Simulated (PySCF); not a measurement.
Al(Cl)(Me)(OSiH3) (CH6AlClOSi), SMILES [CH3][Al]([Cl])[O][SiH3].

Coordinates come from a B3LYP-D3(BJ)/def2-SVP optimisation. The structure was generated by enumeration; whether it is a known compound was not checked. One conformer was computed; it need not be the lowest.

Vertical ionisation energy (IE) and electron affinity (EA) in eV. Rows of orbital energies are one-electron estimates. Where ΔSCF, EOM or ADC give a negative EA the extra electron is unbound and the value depends on the basis.

```csv
level,IE,EA
"−ε(HOMO), −ε(LUMO), PBE0/def2-TZVP (PySCF)",___,___
"−ε(HOMO), −ε(LUMO), PBE/def2-TZVP (PySCF)",7.24,1.37
```

Some entries are withheld; supply them. (Estimate from the structure and the level; the computed values follow.)


- −ε(HOMO), −ε(LUMO), PBE0/def2-TZVP (PySCF), IE: 8.66
- −ε(HOMO), −ε(LUMO), PBE0/def2-TZVP (PySCF), EA: 0.54
